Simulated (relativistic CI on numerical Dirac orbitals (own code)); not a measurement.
Sensitivity of the levels of Cn53+ to α and to the nuclear radius

Computed by Dirac-Coulomb-Breit CI, orbitals from a KLI potential per configuration, derivatives by finite differences, unscaled Slater integrals, QED left out (own radial code, finite nucleus).

Configuration list (outside the closed core [Ar] 3d10 4s2): 4p6 4d10 4f13, 4p6 4d9 4f14, 4p6 4d10 4f12 5s, 4p6 4d10 4f11 5s2, 4p6 4d10 4f12 5p, 4p5 4d10 4f14, 4p6 4d9 4f13 5s, 4p6 4d10 4f12 5d. Levels of other configurations are missing.

With x = (α/α₀)² − 1 an excitation energy changes as ω = ω₀ + qx; K = 2q/ω₀ is the relative enhancement. Terms are leading LS components, so labels can repeat. The field-shift factor is F = δν/δ⟨r²⟩ for the transition from the lowest level.

Lowest level 4p6 4d10 4f13 2F°_7/2.

```tsv
Level	ω₀ (cm⁻¹)	q (cm⁻¹)	K	F (GHz/fm²)
4p6 4d10 4f13 2F°_5/2	306035	279300	1.83	116
4p6 4d10 4f12 5s 4H_13/2	3406371	-5.435e+06	-3.19	37000
4p6 4d10 4f12 5s 2H_11/2	3425642	-5.421e+06	-3.17	37000
4p6 4d10 4f12 5s 4F_9/2	3427957	-5.433e+06	-3.17	37000
4p6 4d10 4f12 5s 2F_7/2	3440494	-5.424e+06	-3.15	37000
4p6 4d10 4f12 5s 2D_5/2	3500646	-5.427e+06	-3.1	37000
4p6 4d10 4f12 5s 2D_3/2	3505279	-5.421e+06	-3.09	37000
4p6 4d10 4f12 5s 2S_1/2	3615999	-5.416e+06	-3	37000
4p6 4d10 4f12 5s 4H_11/2	3712084	-5.151e+06	-2.78	37100
4p6 4d10 4f12 5s 4H_9/2	3713541	-5.15e+06	-2.77	37100
4p6 4d10 4f12 5s 4F_7/2	3732610	-5.152e+06	-2.76	37200
4p6 4d10 4f12 5s 2G_9/2	3737317	-5.147e+06	-2.75	37100
4p6 4d10 4f12 5s 4F_5/2	3745215	-5.145e+06	-2.75	37100
4p6 4d10 4f12 5s 2F_7/2	3747714	-5.142e+06	-2.74	37100
4p6 4d10 4f12 5s 4P_5/2	3801757	-5.145e+06	-2.71	37100
4p6 4d10 4f12 5s 4F_3/2	3806434	-5.144e+06	-2.7	37100
4p6 4d10 4f12 5s 2I_13/2	3811563	-5.158e+06	-2.71	37100
4p6 4d10 4f12 5s 2I_11/2	3814413	-5.154e+06	-2.7	37100
4p6 4d10 4f12 5s 4P_3/2	3841705	-5.143e+06	-2.68	37100
4p6 4d10 4f12 5s 2P_1/2	3854446	-5.136e+06	-2.67	37100
4p6 4d10 4f12 5s 4H_7/2	4026302	-4.871e+06	-2.42	37300
4p6 4d10 4f12 5s 2H_9/2	4037146	-4.864e+06	-2.41	37200
4p6 4d10 4f12 5s 2D_3/2	4088989	-4.871e+06	-2.38	37300
```

At this charge energies of transitions that change n are usually good to better than 1 %, and those within a shell (Δn = 0) to a few per cent.
